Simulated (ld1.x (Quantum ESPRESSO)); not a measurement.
**Pseudopotential generation for magnesium (Mg): PAW, PBEsol, scalar-relativistic.**

The input file (ld1.x (Quantum ESPRESSO) 7.5):

```
&input
   title='Mg', zed=12., rel=1, dft='PBESOL', iswitch=3,
   config='[Ne] 3s2 3p0',
   nld=2, rlderiv=1.60, eminld=-8.0, emaxld=5.0, deld=0.04
 /
 &inputp
   pseudotype=3, lpaw=.true., tm=.true., lloc=-1, rcloc=1.35,
   nlcc=.true., new_core_ps=.true., rcore=1.10,
   which_augfun='PSQ', rmatch_augfun_nc=.true.,
   file_pseudopw='Mg.UPF', file_wfcaegen='ae.wfc', file_wfcncgen='nc.wfc', file_beta='beta', file_chi='chi', file_wfcusgen='us.wfc'
 /
4
2S  1  0   2.00   0.00  1.05  1.40  0.0
3S  2  0   2.00   0.00  1.05  1.40  0.0
2P  2  1   6.00   0.00  1.05  1.45  0.0
3P  3  1   0.00   0.00  1.05  1.45  0.0
 &test
   configts(1)='2s2 2p6 3s2 3p0'
 /
```

Command:

```bash
ld1.x < Mg.in > Mg.out
```

Resulting log (shortened: banner, matrices, multipoles, cross overlaps and the repeated all-electron block are left out):

```
Program LD1 v.7.5
     --------------------------- All-electron run ----------------------------

     Mg
     scalar relativistic calculation

     atomic number is 12.00
     dft =PBESOL   lsd =0 sic =0 latt =0  beta=0.20 tr2=1.0E-14
     Exchange-correlation= PBESOL
                           (   1   4  10   8   0   0   0)
     mesh =1129 r(mesh) = 100.99726 a.u. xmin = -7.00 dx = 0.01250
     1 Ry =  13.60569312 eV, c = 137.03599908

     n l     nl                  e(Ry)          e(Ha)          e(eV)
     1 0     1S 1( 2.00)       -92.3614       -46.1807     -1256.6411
     2 0     2S 1( 2.00)        -5.8500        -2.9250       -79.5934
     2 1     2P 1( 6.00)        -3.4214        -1.7107       -46.5510
     3 0     3S 1( 2.00)        -0.3439        -0.1720        -4.6792
     3 1     3P 1( 0.00)        -0.0959        -0.0480        -1.3054

     final scf error:  8.7E-15 reached in  28 iterations

     Etot =    -399.681241 Ry,    -199.840621 Ha,   -5437.940313 eV

     Ekin =     400.031463 Ry,     200.015731 Ha,    5442.705319 eV
     Encl =    -959.622327 Ry,    -479.811163 Ha,  -13056.326892 eV
     Eh   =     191.669192 Ry,      95.834596 Ha,    2607.792209 eV
     Exc  =     -31.759569 Ry,     -15.879784 Ha,    -432.110949 eV

     normalization and overlap integrals

     s(1S/1S) =  1.000000  <r> =   0.1308  <r2> =    0.0231  r(max) =   0.0854
     s(2S/2S) =  1.000000  <r> =   0.6984  <r2> =    0.5875  r(max) =   0.5502
     s(2P/2P) =  1.000000  <r> =   0.6898  <r2> =    0.6120  r(max) =   0.4796
     s(3S/3S) =  1.000000  <r> =   3.1533  <r2> =   11.6604  r(max) =   2.5602
     s(3P/3P) =  1.000000  <r> =   4.5592  <r2> =   25.1389  r(max) =   3.4994

     ------------------------ End of All-electron run ------------------------

     --------------------- Generating PAW atomic setup --------------------

      Generating local potential from pseudized AE potential:
      Matching radius rcloc =   1.3500

      Local pseudo, rcloc= 1.337 Estimated cut-off energy=    13.57 Ry

      Computing core charge for nlcc:

       r > 1.11 : true rho core
      Core charge pseudized with two Bessel functions
      Integrated core pseudo-charge :   0.00
      Wfc-us  2S rcutus= 1.405  Estimated cut-off energy=    27.53 Ry
      Wfc-us  3S rcutus= 1.405  Estimated cut-off energy=    58.10 Ry
      Wfc-us  2P rcutus= 1.441  Estimated cut-off energy=    40.41 Ry
      Wfc-us  3P rcutus= 1.441  Estimated cut-off energy=    78.46 Ry

     Required augmentation: PSQ   radius:    1.450000

     Q pseudized with Bessel functions
     Expected ecutrho=     288.0974 due to l1=  1   l2=  1

     Estimated PAW energy = -140.396862 Ryd

     ------------------- End of pseudopotential generation -------------------

     Computing logarithmic derivative in   1.60218
     Computing logarithmic derivative in   1.60218
     Computing the partial wave expansion
     R is outside the sphere for l=    0 j= 0.00
     R is outside the sphere for l=    0 j= 0.00
     R is outside the sphere for l=    1 j= 0.00
     R is outside the sphere for l=    1 j= 0.00

     ---------------------- Testing the pseudopotential ----------------------

     Mg
     scalar relativistic calculation

     atomic number is 12.00   valence charge is 10.00
     dft = SLA  PW   PSX  PSC   lsd =0 sic =0 latt =0  beta=0.20 tr2=1.0E-14
     mesh =1129 r(mesh) = 100.99726 xmin = -7.00 dx = 0.01250

     n l     nl             e AE (Ry)        e PS (Ry)    De AE-PS (Ry)
     1 0     2S   1( 2.00)       -5.85000       -5.84995       -0.00005
     2 1     2P   1( 6.00)       -3.42144       -3.42138       -0.00005
     2 0     3S   1( 2.00)       -0.34392       -0.34391       -0.00001
     3 1     3P   1( 0.00)       -0.09594       -0.09594       -0.00000

     eps = 8.3E-16  iter =  6

     Etot =    -399.681241 Ry,    -199.840621 Ha,   -5437.940313 eV
     Etotps =  -140.396850 Ry,     -70.198425 Ha,   -1910.196451 eV

     Ekin =     130.785011 Ry,      65.392506 Ha,    1779.420731 eV
     Encl =    -338.037948 Ry,    -169.018974 Ha,   -4599.240579 eV
     Ehrt =      98.615734 Ry,      49.307867 Ha,    1341.735412 eV
     Ecxc =     -31.759647 Ry,     -15.879824 Ha,    -432.112015 eV
     (Ecc =      -0.000002 Ry,      -0.000001 Ha,      -0.000022 eV)

     ---------------------- End of pseudopotential test ----------------------
```

Generation and configuration tests took about 2.5 s on one core of a shared server CPU.

Transferability test of the new file with ld1.x, input:

```
&input
   title='Mg', zed=12., rel=1, dft='PBESOL', iswitch=2,
   config='[Ne] 3s2 3p0'
 /
 &test
   file_pseudo='Mg.UPF', nconf=8,
   configts(1)='2s2 2p6 3s2 3p0',
   configts(2)='2s2 2p6 3s1 3p0',
   configts(3)='2s2 2p6 3s0 3p0',
   configts(4)='2s2 2p6 3s1.5 3p0',
   configts(5)='2s2 2p6 3s0 3p2',
   configts(6)='2s2 2p6 3s0 3p1',
   configts(7)='2s1 2p6 3s2 3p0',
   configts(8)='2s2 2p5 3s2 3p0'
 /
```

```bash
ld1.x < Mg.test.in > Mg.test.out
```

Pseudopotential blocks of its output, shortened (energy terms left out):

```
     ---------------------- Testing the pseudopotential ----------------------

     n l     nl             e AE (Ry)        e PS (Ry)    De AE-PS (Ry)
     1 0     2S   1( 2.00)       -5.85000       -5.84995       -0.00005
     2 1     2P   1( 6.00)       -3.42144       -3.42138       -0.00005
     2 0     3S   1( 2.00)       -0.34392       -0.34391       -0.00001
     3 1     3P   1( 0.00)       -0.09594       -0.09594       -0.00000

     eps = 2.6E-15  iter =  6

     Etot =    -399.681241 Ry,    -199.840621 Ha,   -5437.940313 eV
     Etotps =  -140.396849 Ry,     -70.198424 Ha,   -1910.196438 eV

     ---------------------- End of pseudopotential test ----------------------
```

The test run then stopped with an error in new_paw_hamiltonian: “negative rho”.
